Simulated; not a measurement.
Reactions of `FC1([SeH])O[SiH2]1`.

Calculated with an electronic-structure code (gas phase, PBE0-D4/def2-TZVP geometries, no zero-point term in ΔE). CCSD(T)/CBS is the MP2 limit (def2-TZVPP, def2-QZVPP) plus CCSD(T) − MP2 in def2-TZVPP, frozen cores. This one scheme is used for every species. DFT in def2-TZVPP. Elements past krypton have def2 core potentials. For Se, Sn outer-core shells are correlated without core-valence functions, which leaves a few kJ/mol of doubt a bond. Scalar relativity is left out up to krypton. One conformer a species, not always the lowest.

```json
{"reaction": "`FC1([SeH])O[SiH2]1` + `CBF` → `CB(F)[SeH]` + `FC1O[SiH2]1`", "PBE0-D4 (kcal/mol)": "-27.0", "r2SCAN-D4 (kcal/mol)": "-27.0", "ωB97X-V (kcal/mol)": "-26.0", "CCSD(T)/CBS(def2) (kcal/mol)": "-26.6"}
{"reaction": "`FC1([SeH])O[SiH2]1` + `C[SiH2]N` → `C[SiH](N)[SeH]` + `FC1O[SiH2]1`", "PBE0-D4 (kcal/mol)": "-28.2", "r2SCAN-D4 (kcal/mol)": "-27.5", "ωB97X-V (kcal/mol)": "-27.2", "CCSD(T)/CBS(def2) (kcal/mol)": "-28.0"}
{"reaction": "`FC1([SeH])O[SiH2]1` + `[NH2][SnH3]` → `[SeH][SnH3]` + `NC1(F)O[SiH2]1`", "PBE0-D4 (kcal/mol)": "-27.1", "r2SCAN-D4 (kcal/mol)": "-25.8", "ωB97X-V (kcal/mol)": "-25.9", "CCSD(T)/CBS(def2) (kcal/mol)": "-24.9"}
{"reaction": "`FC1([SeH])O[SiH2]1` + `OPO` → `OP(O)[SeH]` + `FC1O[SiH2]1`", "PBE0-D4 (kcal/mol)": "-17.9", "r2SCAN-D4 (kcal/mol)": "-18.7", "ωB97X-V (kcal/mol)": "-15.6", "CCSD(T)/CBS(def2) (kcal/mol)": "-16.5"}
{"reaction": "`FC1([SeH])O[SiH2]1` + `[SiH3]Cl` → `Cl[SiH2][SeH]` + `FC1O[SiH2]1`", "PBE0-D4 (kcal/mol)": "-24.5", "r2SCAN-D4 (kcal/mol)": "-23.8", "ωB97X-V (kcal/mol)": "-23.5", "CCSD(T)/CBS(def2) (kcal/mol)": "-24.3"}
{"reaction": "`FC1([SeH])O[SiH2]1` + `NCBO` → `NCB(O)[SeH]` + `FC1O[SiH2]1`", "PBE0-D4 (kcal/mol)": "-20.4", "r2SCAN-D4 (kcal/mol)": "-20.5", "ωB97X-V (kcal/mol)": "-19.4", "CCSD(T)/CBS(def2) (kcal/mol)": "-20.4"}
```

Largest T1 diagnostic: 0.015, for `FC1O[SiH2]1`.

Wall-clock times of runs on species here (5 to 11 atoms): PBE0-D4/def2-TZVPP single point (15 runs), 1.1 to 6 s each; wB97X-V/def2-TZVPP single point (15 runs), 3 to 13 s each; PBE0-D4/def2-TZVP relaxation (15 runs), 5.5 to 93 s each; PBE0-D4/def2-TZVP vibrational analysis (12 runs), 13 s to 3.3 min each. They ran on 2 to 4 threads of various AMD EPYC, Arm Neoverse and Intel Xeon processors (where recorded). Some hosts were shared, and the program was a development build.
